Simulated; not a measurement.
Reactions of C₂H₂FNSe, SMILES `FC1=NC[Se]1`.

Program: an electronic-structure code. Geometries: PBE0-D4/def2-TZVP. ΔE: electronic, gas phase. CCSD(T)/CBS adds triple-zeta CCSD(T) − MP2 to the extrapolated MP2 energy (def2 sets, frozen cores). This one scheme is used for every species, atoms too. For atomizations the MP2-based limit and the directly extrapolated one differ by several kJ/mol either way, and by 10 to 25 for some Ge, Se and Sn compounds, so smaller differences from it don't rank the levels. DFT in def2-TZVPP. B3LYP here is the variant with VWN-RPA as its local correlation; programs differ in this. No spin–orbit coupling; open shells (•) take unrestricted orbitals. Spin–orbit coupling would lower the free atoms: a little for C, F; clearly for Se. For Se outer-core shells are correlated without core-valence functions, so the limit isn't a true one: a few kJ/mol of doubt a bond, and 10 to 20 or more in all where bonds break to atoms. Scalar relativity is left out up to krypton. One conformer a species, not always the lowest.

```tsv
reaction	CCSD(T)/CBS(def2) (kJ/mol)
`FC1=NC[Se]1` → `FC1N=C[Se]1`	24
`FC1=NC[Se]1` → `N=C=C(F)[SeH]`	93
`FC1=NC[Se]1` → `FC1([SeH])C=N1`	?
`FC1=NC[Se]1` → 2 C• + F• + 2 H• + N• + Se•	2706
`FC1=NC[Se]1` + H₂ → `C1=NC[Se]1` + H–F	-77
```

(1) Fill in the missing values. (Best estimate.)

Largest T1 diagnostic: 0.013, for `FC1N=C[Se]1`.

Answers

(1) The calculation gave: `FC1=NC[Se]1` → `FC1([SeH])C=N1`: +116.7 kJ/mol.

Wall times of runs on species here (2 to 7 atoms): PBE0-D4/def2-TZVPP single point (7 runs), 0.05 to 3.1 s each; PBE0-D4/def2-TZVP relaxation (7 runs), 0.15 to 25 s each; CCSD(T)/def2-TZVPP single point (7 runs), 0.1 to 96 s each; PBE0-D4/def2-TZVP vibrational analysis (5 runs), 0.15 s to 2.1 min each. They ran on 2 to 4 threads of various Arm Neoverse and Intel Xeon processors (where recorded). Some hosts were shared with other jobs. The program was a development build.
